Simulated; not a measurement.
System: C$_{2}$H$_{7}$AlO, net charge 0, singlet state. 
Structure (B3LYP-D3(BJ)/def2-TZVP minimum search):
```xyz
11

C      1.7789    -0.7420     0.1083
Al    -0.0081     0.0485    -0.0045
C     -1.6499    -1.0012     0.0396
O     -0.2085     1.7391    -0.1494
H      1.9033    -1.2902     1.0475
H      2.5830    -0.0054     0.0479
H      1.9354    -1.4693    -0.6945
H     -2.5387    -0.3714    -0.0275
H     -1.6839    -1.7191    -0.7856
H     -1.7218    -1.5872     0.9610
H      0.5212     2.3589    -0.1823
```
Charge 0, spin multiplicity 1.

Property: atomisation energy (electronic, to ground-state atoms), in kcal/mol. Cores are frozen in the correlated levels unless marked. Open shells are spin-unrestricted. Spin-orbit coupling is left out. Non-relativistic unless marked X2C. The coupled-cluster limit lacks core correlation, which all-electron functionals hold. CBS(X,Y): correlation extrapolated as X^-3; Hartree-Fock from the larger set.

```tsv
level	program	atomisation energy (kcal/mol)
revPBE-D3(BJ)/def2-TZVPD	unnamed code + dftd3	959.5
revPBE/def2-TZVPD	unnamed code	949.9
B2PLYP/def2-TZVPD	unnamed code	962.1
SCS-MP2/aug-cc-pV(Q+d)Z	unnamed code	982.0
X2C-CCSD(T)/cc-pVTZ-DK	unnamed code	…
CCSD(T)/CBS(aug-cc-pV(T+d)Z,aug-cc-pV(Q+d)Z)	unnamed code	…
```

Question: Fill in the missing entries.

Answer: 
- X2C-CCSD(T)/cc-pVTZ-DK, atomisation energy (kcal/mol): 951.0
- CCSD(T)/CBS(aug-cc-pV(T+d)Z,aug-cc-pV(Q+d)Z), atomisation energy (kcal/mol): 977.6
